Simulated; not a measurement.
Reactions of `SCOBCl`.

Calculated with an electronic-structure code (gas phase, PBE0-D4/def2-TZVP geometries, no zero-point term in ΔE). CCSD(T)/CBS is the MP2 limit (def2-TZVPP, def2-QZVPP) plus CCSD(T) − MP2 in def2-TZVPP, frozen cores. This one scheme is used for every species. DFT in def2-TZVPP. B3LYP here is the variant with VWN-RPA as its local correlation; programs differ in this. Each species was taken in one conformer, which may not be the lowest.

```json
{"reaction": "`SCOBCl` + H₂ → `BCl` + `OCS`", "CCSD(T)/CBS(def2) (eV)": "1.35"}
{"reaction": "`SCOBCl` + `CCS` → `CCSCS` + `OBCl`", "CCSD(T)/CBS(def2) (eV)": "?"}
{"reaction": "`SCOBCl` + `N=C=O` → `O=C=NBCl` + `OCS`", "CCSD(T)/CBS(def2) (eV)": "0.43"}
{"reaction": "`SCOBCl` + `O[SiH3]` → `[SiH3]OBCl` + `OCS`", "CCSD(T)/CBS(def2) (eV)": "?"}
{"reaction": "`SCOBCl` + `OCF` → `OC(F)BCl` + `OCS`", "CCSD(T)/CBS(def2) (eV)": "1.70"}
{"reaction": "`SCOBCl` + `CCO` → `CCOBCl` + `OCS`", "CCSD(T)/CBS(def2) (eV)": "-0.01"}
{"reaction": "`SCOBCl` + `OC(F)(F)F` → `FC(F)(F)OBCl` + `OCS`", "CCSD(T)/CBS(def2) (eV)": "0.32"}
{"reaction": "`SCOBCl` + `FC(F)F` → `FC(F)(F)COBCl` + H₂S", "CCSD(T)/CBS(def2) (eV)": "-0.24"}
{"reaction": "`SCOBCl` + SiH₄ → `[SiH3]BOCS` + HCl", "CCSD(T)/CBS(def2) (eV)": "1.17"}
{"reaction": "`SCOBCl` + H–F → `FBOCS` + HCl", "CCSD(T)/CBS(def2) (eV)": "?"}
```

Q: Fill in the missing values. (Estimate.)

A: The calculation gave: `SCOBCl` + `CCS` → `CCSCS` + `OBCl`: -0.44 eV; `SCOBCl` + `O[SiH3]` → `[SiH3]OBCl` + `OCS`: +0.04 eV; `SCOBCl` + H–F → `FBOCS` + HCl: -0.54 eV.

Largest T1 diagnostic: 0.018, for `N=C=O`.

Wall times of runs on species here (2 to 13 atoms): PBE0-D4/def2-TZVPP single point (25 runs), 0.05 to 6 s each on 2 to 4 threads, plus one NVIDIA H100 GPU for one of the runs; PBE0-D4/def2-TZVP vibrational analysis (20 runs), 0.15 s to 5.4 min each on 2 to 4 threads. They ran on various AMD EPYC, Arm Neoverse and Intel Xeon processors (where recorded). Some hosts and some GPUs were shared, and the program was a development build.
